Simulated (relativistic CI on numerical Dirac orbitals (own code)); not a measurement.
## Magnetism of Th³⁺, 5f, in a crystal field

Calculated by Dirac-Coulomb-Breit CI, separate exchange-only KLI orbitals for each configuration, QED by a radiative potential, valence Slater integrals scaled by 0.85, one configuration in a parametric crystal field (own radial code).

Field parameters in Wybourne normalisation; cubic f-shell fields have B⁴₄ = √(5/14) B⁴₀ and B⁶₄ = −√(7/2) B⁶₀. The field is a parameter set, without covalency.

S is read from ⟨S²⟩ = S(S + 1).

Powder χT (cm³ K mol⁻¹) by Van Vleck's formula, with temperature-independent terms:

```
                                                   Field    2 K    5 K   10 K   20 K   50 K  100 K  200 K  300 K
 D3h, B20 = 1060, B40 = -250, B60 = 270, B66 = -640 cm⁻¹  0.552  0.555  0.559  0.566   0.59   0.63  0.699  0.743
D3h, B20 = 880, B40 = -1480, B60 = -1340, B66 = 260 cm⁻¹  0.555  0.557   0.56  0.566  0.583  0.613  0.671  0.717
 D3h, B20 = 390, B40 = -2240, B60 = -20, B66 = -150 cm⁻¹  0.552  0.554  0.557  0.563  0.577  0.599  0.658  0.706
                          Oh, B40 = 3900, B60 = 370 cm⁻¹  0.144  0.146  0.151  0.159  0.184  0.225  0.309  0.392
                       Oh, B40 = -6780, B60 = -1610 cm⁻¹   0.34  0.341  0.343  0.346  0.355  0.371  0.403  0.434
                         Oh, B40 = 5360, B60 = 1250 cm⁻¹  0.171  0.173  0.176  0.183  0.202  0.234  0.298  0.363
```

Problem. For Oh, B40 = -6780, B60 = -1610 cm⁻¹: what effective moment follows at 300 K?

Solution. μ_eff = √(8χT) = 1.86 μB. The LS value g√(J(J + 1)) of the free ion's 2F°_5/2 level is 2.54 μB.
